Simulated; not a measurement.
## Molecular dynamics of H9NOSi3

The input (input.yaml):

```yaml
crystal:
  periodic: [false, false, false]
  atoms:
    - { symbol: "N", position_ang: [-1.452944, 2.056726, 0.769501] }
    - { symbol: Si, position_ang: [-1.091351, 0.349397, 0.648652] }
    - { symbol: O, position_ang: [0.148909, -0.269602, 1.704619] }
    - { symbol: Si, position_ang: [-0.067047, -0.20825, -1.37435] }
    - { symbol: Si, position_ang: [1.822797, -1.444654, -0.762602] }
    - { symbol: H, position_ang: [-0.857969, 2.771187, 0.35227] }
    - { symbol: H, position_ang: [-2.229612, 2.415054, 1.323318] }
    - { symbol: H, position_ang: [-2.415041, -0.328883, 0.975433] }
    - { symbol: H, position_ang: [0.069451, -0.237524, 2.684359] }
    - { symbol: H, position_ang: [0.311517, 1.052281, -2.135943] }
    - { symbol: H, position_ang: [-1.003407, -1.006465, -2.263747] }
    - { symbol: H, position_ang: [2.560969, -1.956746, -1.991013] }
    - { symbol: H, position_ang: [2.777055, -0.580657, 0.030879] }
    - { symbol: H, position_ang: [1.413472, -2.640963, 0.067524] }
basis:
  gaussian: { orbitals: "6-31G" }
hamiltonian:
  xc: lda
md:
  timestep: 0.5
  n_steps: 150
  ensemble: nve
  temperature: 400.0
  initial_velocities: maxwell_boltzmann
  seed: 858934
```

Launched with:

```bash
$ dft run input.yaml --threads 1 --pin off --max-ram 2048MiB --backend cpu --events-out ev --progress --plain --runs-dir out
```

It starts from a relaxed structure.

Output, in part (one step line in 2, the closing report, with atoms numbered from 0):

```
md step     0: t =     0.00 fs  T =   400.0 K  F+E_penalty+E_count = -27189.62571338 eV  E_kin = 0.620448 eV  conserved = -27189.00526539 eV  (26 SCF iters)
md step     2: t =     1.00 fs  T =   379.5 K  F+E_penalty+E_count = -27189.59347675 eV  E_kin = 0.588679 eV  conserved = -27189.00479798 eV  (27 SCF iters)
md step     4: t =     2.00 fs  T =   335.9 K  F+E_penalty+E_count = -27189.52491764 eV  E_kin = 0.521031 eV  conserved = -27189.00388683 eV  (27 SCF iters)
md step     6: t =     3.00 fs  T =   302.0 K  F+E_penalty+E_count = -27189.47210655 eV  E_kin = 0.468485 eV  conserved = -27189.00362128 eV  (27 SCF iters)
md step     8: t =     4.00 fs  T =   289.3 K  F+E_penalty+E_count = -27189.45263211 eV  E_kin = 0.448699 eV  conserved = -27189.00393318 eV  (27 SCF iters)
md step    10: t =     5.00 fs  T =   287.3 K  F+E_penalty+E_count = -27189.44987801 eV  E_kin = 0.445681 eV  conserved = -27189.00419658 eV  (27 SCF iters)
md step    12: t =     6.00 fs  T =   285.9 K  F+E_penalty+E_count = -27189.44764132 eV  E_kin = 0.443401 eV  conserved = -27189.00424065 eV  (28 SCF iters)
md step    14: t =     7.00 fs  T =   282.2 K  F+E_penalty+E_count = -27189.44202879 eV  E_kin = 0.437775 eV  conserved = -27189.00425355 eV  (28 SCF iters)
md step    16: t =     8.00 fs  T =   274.8 K  F+E_penalty+E_count = -27189.43062564 eV  E_kin = 0.426174 eV  conserved = -27189.00445122 eV  (28 SCF iters)
md step    18: t =     9.00 fs  T =   255.9 K  F+E_penalty+E_count = -27189.40159672 eV  E_kin = 0.396998 eV  conserved = -27189.00459852 eV  (28 SCF iters)
md step    20: t =    10.00 fs  T =   222.0 K  F+E_penalty+E_count = -27189.34859705 eV  E_kin = 0.344422 eV  conserved = -27189.00417537 eV  (28 SCF iters)
md step    22: t =    11.00 fs  T =   189.8 K  F+E_penalty+E_count = -27189.29779922 eV  E_kin = 0.294354 eV  conserved = -27189.00344493 eV  (23 SCF iters)
md step    24: t =    12.00 fs  T =   185.0 K  F+E_penalty+E_count = -27189.29034706 eV  E_kin = 0.286946 eV  conserved = -27189.00340082 eV  (22 SCF iters)
md step    26: t =    13.00 fs  T =   209.9 K  F+E_penalty+E_count = -27189.32950945 eV  E_kin = 0.325507 eV  conserved = -27189.00400244 eV  (28 SCF iters)
md step    28: t =    14.00 fs  T =   242.8 K  F+E_penalty+E_count = -27189.38113505 eV  E_kin = 0.376679 eV  conserved = -27189.00445556 eV  (28 SCF iters)
md step    30: t =    15.00 fs  T =   265.8 K  F+E_penalty+E_count = -27189.41690190 eV  E_kin = 0.412361 eV  conserved = -27189.00454069 eV  (28 SCF iters)
md step    32: t =    16.00 fs  T =   274.6 K  F+E_penalty+E_count = -27189.43036185 eV  E_kin = 0.425908 eV  conserved = -27189.00445338 eV  (28 SCF iters)
md step    34: t =    17.00 fs  T =   272.0 K  F+E_penalty+E_count = -27189.42627110 eV  E_kin = 0.421861 eV  conserved = -27189.00440992 eV  (28 SCF iters)
md step    36: t =    18.00 fs  T =   260.1 K  F+E_penalty+E_count = -27189.40781752 eV  E_kin = 0.403442 eV  conserved = -27189.00437537 eV  (28 SCF iters)
md step    38: t =    19.00 fs  T =   242.0 K  F+E_penalty+E_count = -27189.37944042 eV  E_kin = 0.375399 eV  conserved = -27189.00404150 eV  (27 SCF iters)
md step    40: t =    20.00 fs  T =   231.3 K  F+E_penalty+E_count = -27189.36235536 eV  E_kin = 0.358768 eV  conserved = -27189.00358720 eV  (27 SCF iters)
md step    42: t =    21.00 fs  T =   243.3 K  F+E_penalty+E_count = -27189.38126587 eV  E_kin = 0.377433 eV  conserved = -27189.00383323 eV  (23 SCF iters)
md step    44: t =    22.00 fs  T =   268.8 K  F+E_penalty+E_count = -27189.42159502 eV  E_kin = 0.416985 eV  conserved = -27189.00460976 eV  (28 SCF iters)
md step    46: t =    23.00 fs  T =   279.8 K  F+E_penalty+E_count = -27189.43885388 eV  E_kin = 0.433929 eV  conserved = -27189.00492494 eV  (28 SCF iters)
md step    48: t =    24.00 fs  T =   262.9 K  F+E_penalty+E_count = -27189.41234064 eV  E_kin = 0.407746 eV  conserved = -27189.00459481 eV  (28 SCF iters)
md step    50: t =    25.00 fs  T =   229.4 K  F+E_penalty+E_count = -27189.35981559 eV  E_kin = 0.355773 eV  conserved = -27189.00404302 eV  (28 SCF iters)
md step    52: t =    26.00 fs  T =   199.9 K  F+E_penalty+E_count = -27189.31374960 eV  E_kin = 0.310022 eV  conserved = -27189.00372794 eV  (23 SCF iters)
md step    54: t =    27.00 fs  T =   186.6 K  F+E_penalty+E_count = -27189.29320536 eV  E_kin = 0.289380 eV  conserved = -27189.00382547 eV  (28 SCF iters)
md step    56: t =    28.00 fs  T =   187.4 K  F+E_penalty+E_count = -27189.29461424 eV  E_kin = 0.290673 eV  conserved = -27189.00394082 eV  (27 SCF iters)
md step    58: t =    29.00 fs  T =   199.5 K  F+E_penalty+E_count = -27189.31323220 eV  E_kin = 0.309424 eV  conserved = -27189.00380829 eV  (28 SCF iters)
md step    60: t =    30.00 fs  T =   225.9 K  F+E_penalty+E_count = -27189.35445477 eV  E_kin = 0.350410 eV  conserved = -27189.00404447 eV  (23 SCF iters)
md step    62: t =    31.00 fs  T =   256.8 K  F+E_penalty+E_count = -27189.40299420 eV  E_kin = 0.398271 eV  conserved = -27189.00472319 eV  (28 SCF iters)
md step    64: t =    32.00 fs  T =   267.9 K  F+E_penalty+E_count = -27189.42055861 eV  E_kin = 0.415574 eV  conserved = -27189.00498446 eV  (28 SCF iters)
md step    66: t =    33.00 fs  T =   249.4 K  F+E_penalty+E_count = -27189.39143391 eV  E_kin = 0.386869 eV  conserved = -27189.00456523 eV  (28 SCF iters)
md step    68: t =    34.00 fs  T =   216.7 K  F+E_penalty+E_count = -27189.34001392 eV  E_kin = 0.336141 eV  conserved = -27189.00387278 eV  (23 SCF iters)
md step    70: t =    35.00 fs  T =   195.9 K  F+E_penalty+E_count = -27189.30742068 eV  E_kin = 0.303931 eV  conserved = -27189.00349002 eV  (23 SCF iters)
md step    72: t =    36.00 fs  T =   201.2 K  F+E_penalty+E_count = -27189.31590830 eV  E_kin = 0.312128 eV  conserved = -27189.00378019 eV  (28 SCF iters)
md step    74: t =    37.00 fs  T =   222.4 K  F+E_penalty+E_count = -27189.34927245 eV  E_kin = 0.344932 eV  conserved = -27189.00434093 eV  (28 SCF iters)
md step    76: t =    38.00 fs  T =   239.6 K  F+E_penalty+E_count = -27189.37606461 eV  E_kin = 0.371575 eV  conserved = -27189.00448979 eV  (28 SCF iters)
md step    78: t =    39.00 fs  T =   245.5 K  F+E_penalty+E_count = -27189.38526506 eV  E_kin = 0.380804 eV  conserved = -27189.00446077 eV  (28 SCF iters)
md step    80: t =    40.00 fs  T =   239.5 K  F+E_penalty+E_count = -27189.37616747 eV  E_kin = 0.371562 eV  conserved = -27189.00460587 eV  (28 SCF iters)
md step    82: t =    41.00 fs  T =   217.5 K  F+E_penalty+E_count = -27189.34179756 eV  E_kin = 0.337300 eV  conserved = -27189.00449709 eV  (28 SCF iters)
md step    84: t =    42.00 fs  T =   183.7 K  F+E_penalty+E_count = -27189.28903870 eV  E_kin = 0.284993 eV  conserved = -27189.00404601 eV  (28 SCF iters)
md step    86: t =    43.00 fs  T =   155.2 K  F+E_penalty+E_count = -27189.24429665 eV  E_kin = 0.240657 eV  conserved = -27189.00364011 eV  (23 SCF iters)
md step    88: t =    44.00 fs  T =   147.4 K  F+E_penalty+E_count = -27189.23214792 eV  E_kin = 0.228584 eV  conserved = -27189.00356410 eV  (23 SCF iters)
md step    90: t =    45.00 fs  T =   163.2 K  F+E_penalty+E_count = -27189.25702670 eV  E_kin = 0.253125 eV  conserved = -27189.00390174 eV  (28 SCF iters)
md step    92: t =    46.00 fs  T =   189.7 K  F+E_penalty+E_count = -27189.29860458 eV  E_kin = 0.294191 eV  conserved = -27189.00441330 eV  (28 SCF iters)
md step    94: t =    47.00 fs  T =   208.3 K  F+E_penalty+E_count = -27189.32764826 eV  E_kin = 0.323071 eV  conserved = -27189.00457755 eV  (28 SCF iters)
md step    96: t =    48.00 fs  T =   212.6 K  F+E_penalty+E_count = -27189.33416696 eV  E_kin = 0.329749 eV  conserved = -27189.00441819 eV  (28 SCF iters)
md step    98: t =    49.00 fs  T =   207.6 K  F+E_penalty+E_count = -27189.32635799 eV  E_kin = 0.322019 eV  conserved = -27189.00433860 eV  (28 SCF iters)
md step   100: t =    50.00 fs  T =   198.0 K  F+E_penalty+E_count = -27189.31127106 eV  E_kin = 0.307140 eV  conserved = -27189.00413091 eV  (28 SCF iters)
md step   102: t =    51.00 fs  T =   192.5 K  F+E_penalty+E_count = -27189.30235044 eV  E_kin = 0.298558 eV  conserved = -27189.00379201 eV  (27 SCF iters)
md step   104: t =    52.00 fs  T =   202.9 K  F+E_penalty+E_count = -27189.31852665 eV  E_kin = 0.314758 eV  conserved = -27189.00376823 eV  (23 SCF iters)
md step   106: t =    53.00 fs  T =   230.0 K  F+E_penalty+E_count = -27189.36089058 eV  E_kin = 0.356749 eV  conserved = -27189.00414166 eV  (28 SCF iters)
md step   108: t =    54.00 fs  T =   259.3 K  F+E_penalty+E_count = -27189.40684478 eV  E_kin = 0.402231 eV  conserved = -27189.00461412 eV  (28 SCF iters)
md step   110: t =    55.00 fs  T =   272.2 K  F+E_penalty+E_count = -27189.42704869 eV  E_kin = 0.422194 eV  conserved = -27189.00485506 eV  (28 SCF iters)
md step   112: t =    56.00 fs  T =   259.5 K  F+E_penalty+E_count = -27189.40707379 eV  E_kin = 0.402482 eV  conserved = -27189.00459206 eV  (27 SCF iters)
md step   114: t =    57.00 fs  T =   231.0 K  F+E_penalty+E_count = -27189.36242758 eV  E_kin = 0.358363 eV  conserved = -27189.00406456 eV  (28 SCF iters)
md step   116: t =    58.00 fs  T =   205.7 K  F+E_penalty+E_count = -27189.32297900 eV  E_kin = 0.319060 eV  conserved = -27189.00391901 eV  (28 SCF iters)
md step   118: t =    59.00 fs  T =   190.5 K  F+E_penalty+E_count = -27189.29946887 eV  E_kin = 0.295495 eV  conserved = -27189.00397403 eV  (28 SCF iters)
md step   120: t =    60.00 fs  T =   184.9 K  F+E_penalty+E_count = -27189.29064425 eV  E_kin = 0.286774 eV  conserved = -27189.00387015 eV  (28 SCF iters)
md step   122: t =    61.00 fs  T =   191.7 K  F+E_penalty+E_count = -27189.30126070 eV  E_kin = 0.297368 eV  conserved = -27189.00389318 eV  (28 SCF iters)
md step   124: t =    62.00 fs  T =   209.3 K  F+E_penalty+E_count = -27189.32882252 eV  E_kin = 0.324583 eV  conserved = -27189.00423931 eV  (28 SCF iters)
md step   126: t =    63.00 fs  T =   224.3 K  F+E_penalty+E_count = -27189.35266899 eV  E_kin = 0.347992 eV  conserved = -27189.00467670 eV  (28 SCF iters)
md step   128: t =    64.00 fs  T =   220.7 K  F+E_penalty+E_count = -27189.34712470 eV  E_kin = 0.342318 eV  conserved = -27189.00480689 eV  (28 SCF iters)
md step   130: t =    65.00 fs  T =   194.5 K  F+E_penalty+E_count = -27189.30599168 eV  E_kin = 0.301652 eV  conserved = -27189.00434003 eV  (28 SCF iters)
md step   132: t =    66.00 fs  T =   163.9 K  F+E_penalty+E_count = -27189.25788159 eV  E_kin = 0.254247 eV  conserved = -27189.00363468 eV  (23 SCF iters)
md step   134: t =    67.00 fs  T =   154.3 K  F+E_penalty+E_count = -27189.24295439 eV  E_kin = 0.239392 eV  conserved = -27189.00356194 eV  (23 SCF iters)
md step   136: t =    68.00 fs  T =   169.4 K  F+E_penalty+E_count = -27189.26679307 eV  E_kin = 0.262804 eV  conserved = -27189.00398872 eV  (28 SCF iters)
md step   138: t =    69.00 fs  T =   194.5 K  F+E_penalty+E_count = -27189.30588519 eV  E_kin = 0.301654 eV  conserved = -27189.00423108 eV  (28 SCF iters)
md step   140: t =    70.00 fs  T =   219.0 K  F+E_penalty+E_count = -27189.34398653 eV  E_kin = 0.339702 eV  conserved = -27189.00428480 eV  (28 SCF iters)
md step   142: t =    71.00 fs  T =   239.4 K  F+E_penalty+E_count = -27189.37572708 eV  E_kin = 0.371345 eV  conserved = -27189.00438233 eV  (23 SCF iters)
md step   144: t =    72.00 fs  T =   251.2 K  F+E_penalty+E_count = -27189.39422614 eV  E_kin = 0.389700 eV  conserved = -27189.00452663 eV  (28 SCF iters)
md step   146: t =    73.00 fs  T =   248.9 K  F+E_penalty+E_count = -27189.39054879 eV  E_kin = 0.386010 eV  conserved = -27189.00453890 eV  (28 SCF iters)
md step   148: t =    74.00 fs  T =   232.5 K  F+E_penalty+E_count = -27189.36483706 eV  E_kin = 0.360626 eV  conserved = -27189.00421082 eV  (28 SCF iters)
md step   150: t =    75.00 fs  T =   215.1 K  F+E_penalty+E_count = -27189.33739091 eV  E_kin = 0.333663 eV  conserved = -27189.00372817 eV  (28 SCF iters)
Total energy: -27189.33743441 eV, -999.1897211197 hartree
Atom 0 at    -1.544038     1.986682     0.509876 Å, force    -0.648653    -0.009675     0.095622 eV/Å
Atom 1 at    -1.116924     0.318906     0.756648 Å, force     1.200305     0.268651    -0.336146 eV/Å
Atom 2 at     0.125709     0.006435     1.939289 Å, force     0.034079     0.044419    -1.170649 eV/Å
Atom 3 at     0.004052    -0.140141    -1.241363 Å, force     0.254201     0.196580     0.151422 eV/Å
Atom 4 at     1.843311    -1.601671    -0.978455 Å, force     0.807024     0.244500     0.592609 eV/Å
Atom 5 at    -1.107279     2.606538    -0.160050 Å, force     0.392173     0.033845    -0.165126 eV/Å
Atom 6 at    -2.345166     2.401671     0.971154 Å, force    -0.202169     0.176985     0.255117 eV/Å
Atom 7 at    -2.345261    -0.381584     1.208286 Å, force    -0.569890    -0.289083     0.111455 eV/Å
Atom 8 at    -0.137223    -0.141971     2.850310 Å, force    -0.154535    -0.123802     1.265853 eV/Å
Atom 9 at     0.421505     1.288679    -1.665973 Å, force     0.034257    -0.381413     0.033886 eV/Å
Atom 10 at    -0.954928    -0.607434    -2.295200 Å, force    -0.186653    -0.132017    -0.245108 eV/Å
Atom 11 at     3.181012    -0.908281    -1.480682 Å, force    -0.811176    -0.429342     0.319777 eV/Å
Atom 12 at     2.015786    -1.944988     0.561922 Å, force    -0.112434     0.216281    -1.010550 eV/Å
Atom 13 at     1.692020    -2.906587    -1.763854 Å, force    -0.036530     0.184071     0.101837 eV/Å
Dipole moment:    -0.506521     0.213118     0.185636 e Å
```

The run went to its last step. The conserved energy stayed within 0.14 meV per atom of its start (net change 0.11 meV per atom), so the integration is sound. The temperature averaged 0.52 of the 400 K drawn at the start: a run that starts near a minimum puts about half its kinetic energy into the potential. A run of 0.075 ps of so small a system gives no equilibrium averages. Limits of this set-up: no polarisation functions.

The same pairs are bonded in the first frame and the last. Pairs count as bonded within 1.25 times the sum of covalent radii (0.12 Å more for H–H).

Last frame:

```xyz
14
Properties=species:S:1:pos:R:3
N -1.544 1.987 0.510
Si -1.117 0.319 0.757
O 0.126 0.006 1.939
Si 0.004 -0.140 -1.241
Si 1.843 -1.602 -0.979
H -1.107 2.607 -0.160
H -2.345 2.402 0.971
H -2.345 -0.382 1.208
H -0.137 -0.142 2.850
H 0.421 1.289 -1.666
H -0.955 -0.607 -2.295
H 3.181 -0.908 -1.481
H 2.016 -1.945 0.562
H 1.692 -2.907 -1.764
```

Time of the run: 9.4 min on 1 thread of Arm Neoverse V1, with other jobs on the host, peak memory 0.13 GiB.
